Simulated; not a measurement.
The mean radii <r> (bohr) of the occupied orbitals of an atom or ion are listed with their occupations. All-electron calculation, Dirac Kohn-Sham, LDA (Slater exchange, VWN5 correlation), spin-unpolarised, spherical densities, finite nucleus; Fermi nuclear charge, rms radius of each element as measured or else 0.836 A^(1/3) + 0.57 fm. Program: a radial shooting solver on a logarithmic mesh with Libxc functionals.

orbital     occ.      <r>
1s1/2          2  0.01458
2s1/2          2  0.06050
2p1/2          2  0.04923
2p3/2          4  0.05891
3s1/2          2   0.1573
3p1/2          2   0.1481
3p3/2          4   0.1656
3d3/2          4   0.1432
3d5/2          6   0.1484
4s1/2          2   0.3440
4p1/2          2   0.3431
4p3/2          4   0.3789
4d3/2          4   0.3780
4d5/2          6   0.3890
4f5/2          6   0.3850
4f7/2          8   0.3906
5s1/2          2   0.7317
5p1/2          2   0.7668
5p3/2          4   0.8483
5d3/2          4   0.9744
5d5/2          6    1.005
6s1/2          2    1.623
6p1/2    1.33333    1.801
6p3/2    2.66667    1.990

Name the element and its charge. Open shells, if any, are shared by 2j + 1.

Answer. Z = 88, radium, charge +4: Ra4+ in [Hg] 6p4. The 1s radius gives Z: for a bare nucleus <r> = (2 gamma + 1)/(2Z) with gamma = sqrt(1 - (Z/c)^2), 0.01439 bohr for Z = 88, and screening makes it slightly larger (0.01458 here). The occupations add up to 84, and the charge is Z minus that.

The run behind this took 0.23 s (wall time) on one thread (processor not recorded).
